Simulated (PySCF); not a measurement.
Cost against size for one kind of job: PySCF 2.14.0, density-fitted response routines, GIAO PBE0/pcSseg-1 NMR shielding, non-relativistic, gas phase; work: shieldings, charges and field gradients. Hardware: one thread of an Arm Neoverse N1, no GPU, on a shared host. The host was shared with other jobs, so the times are rough. Peak memory is the resident size of the whole Python process, interpreter and libraries included.

```csv
species (SMILES),atoms,electrons,basis functions,SCF cycles,wall time,peak memory
[CH3][GeH2][CH2]F,11,60,127,11,?,?
[NH3+][BH2-]CC(F)F,14,50,142,12,24 s,0.69 GiB
CC#C/C=N\[SiH2]P,15,68,173,14,45 s,0.78 GiB
COC(C)(BN)OC,20,64,196,13,62 s,0.87 GiB
C#C[Si@@](N)([GeH3])CC,18,88,205,12,78 s,1.0 GiB
C[SiH2]P[SiH2]C#CCF,18,86,207,14,70 s,0.92 GiB
CC[C@@H](Cl)[Ge@H]([SiH3])[GeH3],20,126,246,11,2.0 min,1.2 GiB
```

Problem. Estimate the withheld figures.

Solution. `[CH3][GeH2][CH2]F`: 20 s, 0.57 GiB.

Problem. With all rows, how does the wall time grow with the number of basis functions N?

Solution. A straight line through log(time) against log(N) has slope 2.8 between N = 127 and 246, and the rows scatter about it by a factor of about 1.1 (standard error of the fit). This is a fit to these rows, whose iteration counts differ, not the method's formal scaling.

Problem. Which species took longest, and how many times the shortest run?

Solution. `CC[C@@H](Cl)[Ge@H]([SiH3])[GeH3]`, at 2.0 min: about 6 times the shortest (20 s).
